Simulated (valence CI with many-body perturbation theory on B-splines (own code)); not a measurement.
Fr⁸⁰⁺ in brief

Level of theory: configuration interaction combined with many-body perturbation theory (CI+MBPT): five valence electrons over a frozen Dirac-Fock core [He], a basis of 9 s, 9 p, 8 d, 6 f, 3 g, 1 h functions for each j, with the one-electron correlation potential Σ1 (screened to all orders), the two-electron term Σ2, the three-electron term Σ3, Breit, model QED; selected single and double excitations, second order for the rest (own B-spline code, finite nucleus).

The last digits are not significant, and no measured levels were compared; by estimate large intervals hold to a few tenths of a per cent, small ones and those within an open d or f shell to about a per cent. Among the levels kept, up to 1200 cm⁻¹ of a level comes from second order outside the variational space, and about a tenth of that is noise between levels of different J, which matters for small intervals.

Levels are named by their leading jj configuration (3d3/2^4 stands for four electrons in 3d with j = 3/2), which in mixed levels can hold well under half, so a name can repeat and another be missing.

Rates and lifetimes use the calculated energies. Strong lines usually hold to 10 to 20 %, long lifetimes can be off by a factor of two.

(1) What is the ground level?

(2) What is the ionisation energy?

(3) Among levels below 136860 × 10³ cm⁻¹, which E1 lines absorb most strongly from the ground level?

(4) Where does the other parity begin?

(5) What are the static dipole polarisabilities of the lowest levels?

Answers

(1) (2s^2 2p1/2^2 2p3/2) J=3/2, composition 49 % 2s2 2p3 2P° + 28 % 2s2 2p3 2D° + 23 % 2s2 2p3 4S°, g = 1.291.

(2) 23576 eV; NIST lists 23570 ± 150 eV (theoretical).

(3) to (2s^2 2p1/2^2 3d5/2) J=5/2 at 0.09179 nm, f = 0.546; to (2s^2 2p1/2 2p3/2 3d3/2) J=5/2 at 0.07587 nm, f = 0.483; to (2s^2 2p1/2 2p3/2 3d3/2) J=3/2 at 0.07585 nm, f = 0.288.

(4) At (2s 2p1/2^2 2p3/2^2) J=5/2, 27824 × 10³ cm⁻¹.

(5) (2s^2 2p1/2^2 2p3/2) J=3/2 2.57e-05 (tensor 4.6e-06) bohr³, of which the core gives 9.77e-08.

The run behind this needed 5 min on one thread of Arm Neoverse N1. The host was shared with other jobs, which can slow a run.
